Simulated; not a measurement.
All-electron atom: the curium ion Cm54+ in [Kr] 4d6. All-electron calculation, scalar-relativistic Kohn-Sham, PBE, spin-unpolarised, spherical densities, point nucleus. Program: a radial shooting solver on a logarithmic mesh with Libxc functionals.

Radial electron density D(r) = 4 pi r^2 rho(r):

| r (bohr) | D(r) (e/bohr) |
|---|---|
| 0.0006627 | 16.72 |
| 0.0008358 | 22.49 |
| 0.001063 | 30.27 |
| 0.001351 | 40.26 |
| 0.001717 | 52.71 |
| 0.002165 | 67.13 |
| 0.002753 | 84.14 |
| 0.0035 | 102.2 |
| 0.004449 | 119.5 |
| 0.00561 | 132.8 |
| 0.007132 | 140.2 |
| 0.009067 | 139.3 |
| 0.01153 | 131.7 |
| 0.01454 | 124.0 |
| 0.01848 | 125.4 |
| 0.02349 | 143.3 |
| 0.02986 | 171.9 |
| 0.03766 | 190.0 |
| 0.04788 | 180.7 |
| 0.06086 | 154.6 |
| 0.07737 | 149.5 |
| 0.09758 | 170.4 |
| 0.124 | 167.0 |
| 0.1577 | 113.3 |
| 0.2005 | 71.97 |
| 0.2528 | 72.99 |
| 0.3214 | 61.30 |
| 0.4086 | 25.63 |
| 0.5194 | 4.568 |
| 0.655 | 0.3320 |
| 0.8327 | 0.006607 |

D(r) has 4 maxima, at r = 0.00785, 0.0395, 0.109, 0.265 bohr, and minima at 0.0161, 0.0709, 0.217 bohr, inside which lie 1.83, 10.80, 29.27 electrons.

Run time: the calculation behind this took 0.13 s (wall time) on one thread (processor not recorded).
